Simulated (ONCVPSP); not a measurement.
# PBE ONCV dataset for potassium (K), fully relativistic all-electron reference.

- Element: K
- Generator: ONCVPSP 4.0.1
- Type: optimised norm-conserving Vanderbilt (ONCV)
- Functional: PBE
- Relativity: fully relativistic
- Frozen core: [Ne]
- Valence charge: 9
- Reference configuration: 3s2 3p6 (charge +1)
- Partial waves: 3s: rc 1.75 bohr, ncon 4, nbas 7, qcut 7.4 1/bohr, 3 projectors, debl 4 Ha; 3p: rc 1.90 bohr, ncon 4, nbas 7, qcut 5.7 1/bohr, 2 projectors, debl 0.9 Ha; d scattering state at 0.15 Ha: rc 1.45 bohr, ncon 4, nbas 7, qcut 6.3 1/bohr, 2 projectors, debl 1.6 Ha
- Local potential: polynomial inside 1.45 bohr (lpopt 5, dvloc0 0 Ha)
- Core correction: none

Open shells are filled in proportion to 2j + 1.

In the p channel the program set the typed energies aside and used -0.911, 0.250 Ha (j = l + 1/2; the other j can differ). In the d channel the program set the typed energies aside and used 0.050, 1.650 Ha (j = l + 1/2; the other j can differ).

All-electron outer shells of the reference configuration (PBE, scalar-relativistic, ld1.x):

```csv
shell,level (eV),outermost node (bohr),outermost maximum (bohr)
3p,-24.88,0.45,1.15
```

(1) Estimate the cutoffs (Ha) at which the residual kinetic energy of the hardest occupied pseudo-wave falls to 1 and 0.1 mHa per electron.

(2) What does a ghost test show?

(3) Which valence shell sets the plane-wave cutoff?

(4) Tests: 3s2 3p6 4s1; 3s2 3p6 4s0.5; 3s2 3p6 4p1; 3s1 3p6 4s1. Which has the largest error in its energy relative to the reference configuration, and how large is it?

Results:

(1) 17 Ha and 21 Ha. The cutoffs count occupied waves only; projector 1 of the d channel, the hardest unoccupied one, needs 56 Ha at the loose tolerance.

(2) No bound ghost flagged; GHOST(+) flagged for s at 474.1 eV.

(3) 3s: 17 Ha for 1 mHa per electron, against 12 Ha for 3p.

(4) 3s1 3p6 4s1, with -20 meV (all-electron minus pseudo) on +37.68 eV.

Run time: the ONCVPSP run behind this took 5.3 s of wall time on one thread (processor not recorded).
